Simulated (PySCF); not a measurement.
Two species compared at the same levels of theory.

First species: 2,3-dimethyl-1-pentene, C7H14.
Structure used (GFN2-xTB), in Å, numbered top down from 1:
```xyz
21
C7H14 angstrom
C     -1.0297   -1.7198    0.8303
C     -0.8555   -0.6009    0.1443
C     -1.6071   -0.3380   -1.1258
C      0.1040    0.4648    0.6197
C     -0.5865    1.8254    0.7424
C      1.3319    0.5753   -0.2971
C      2.1170   -0.7276   -0.3753
H     -0.5028   -1.9139    1.7496
H     -1.7073   -2.4910    0.5024
H     -2.3269    0.4667   -0.9802
H     -2.1485   -1.2268   -1.4396
H     -0.9320   -0.0424   -1.9265
H      0.4592    0.1714    1.6139
H      0.0804    2.5425    1.2167
H     -1.4858    1.7405    1.3485
H     -0.8593    2.2135   -0.2359
H      1.0177    0.8738   -1.2992
H      1.9806    1.3651    0.0898
H      1.4961   -1.5263   -0.7744
H      2.9868   -0.6099   -1.0177
H      2.4586   -1.0253    0.6136
```

Second species: C₅H₈P (charge +1).
Cartesian coordinates in Å at the GFN2-xTB level; atoms count from 1:
```
atom  x, y, z in Å
C1    -0.5345    1.2917   -0.4533
C2     0.7967    1.2717   -0.3426
P3     1.6394   -0.1971    0.1889
C4     0.3789   -1.4130    0.4759
C5    -0.9096   -1.1181    0.2828
C6    -1.4756    0.1775   -0.1726
H7    -1.0112    2.2070   -0.7819
H8     1.3981    2.1415   -0.5713
H9     2.3975    0.0297    1.3210
H10    2.5581   -0.6261   -0.7489
H11    0.6931   -2.3928    0.8102
H12   -1.6485   -1.8874    0.4698
H13   -2.2059    0.5190    0.5722
H14   -2.0773   -0.0041   -1.0724
```

Levels: PBE0/def2-SVPD for HOMO energy, LUMO energy, HOMO–LUMO gap, static isotropic polarisability and electronic spatial extent ⟨r²⟩ about the centre of nuclear charge; TDDFT PBE0/def2-SVPD for lowest singlet excitation; TDA PBE0/def2-SVPD for lowest triplet excitation (Tamm–Dancoff); GFN2-xTB for rotational constant A and rotational constant C. Geometries: GFN2-xTB. Each species is one conformer at its optimised geometry, gas phase, non-relativistic unless stated. Electronic properties by PySCF.

The conformers computed, where there is a choice (atom-mapped SMILES and torsion angles):
- `[CH2:1]=[C:2]([CH3:3])[C@H:4]([CH3:5])[CH2:6][CH3:7]`: C1–C2–C4–C5 -125°, C2–C4–C6–C7 -60°

```csv
property,column X,column Y
HOMO energy,-12.77 eV,-7.06 eV
LUMO energy,-5.63 eV,0.54 eV
HOMO–LUMO gap,7.14 eV,7.60 eV
lowest singlet excitation,6.01 eV,6.72 eV
lowest triplet excitation (Tamm–Dancoff),4.26 eV,4.40 eV
static isotropic polarisability,70.7 au,85.2 au
electronic spatial extent ⟨r²⟩ about the centre of nuclear charge,635 bohr²,901 bohr²
rotational constant A,4.506 GHz,2.799 GHz
rotational constant C,1.937 GHz,1.686 GHz
```

Question: Which column belongs to which species?

Answer: Column X is the second species and column Y the first. The first has 21 atoms and 56 electrons, the second 14 and 52; their charges are 0 and +1, their HOMO energies -7.06 eV and -12.77 eV.

Question: How does each property change from the first species to the second?

Answer: HOMO energy -5.71 eV; LUMO energy -6.17 eV; HOMO–LUMO gap -0.46 eV; lowest singlet excitation -0.71 eV; lowest triplet excitation (Tamm–Dancoff) -0.14 eV; static isotropic polarisability -14.5 au; electronic spatial extent ⟨r²⟩ about the centre of nuclear charge -266 bohr²; rotational constant A +1.707 GHz; rotational constant C +0.251 GHz.

On the first: S1 lies 0.88 eV below the HOMO–LUMO gap; its leading configuration is HOMO→LUMO+1, weight 0.95. No computed singlet falls in the visible range (750 to 380 nm, 1.65 to 3.26 eV); S1 lies 3.46 eV above its blue end.

On the second: The polarisability is 10.48 Å³ as a volume (1 au = 0.148185 Å³), or 1.36 au for each of the 52 electrons. S1 lies 1.13 eV below the HOMO–LUMO gap; its leading configuration is HOMO→LUMO, weight 0.96.

Run times: of two timed runs behind this (TDDFT PBE0/def2-SVPD; inputs of 14 to 21 atoms), the shorter took 44 s of wall time and the longer 54 s, on one thread of Arm Neoverse V1 (where recorded). Some hosts were shared, so the times are rough.
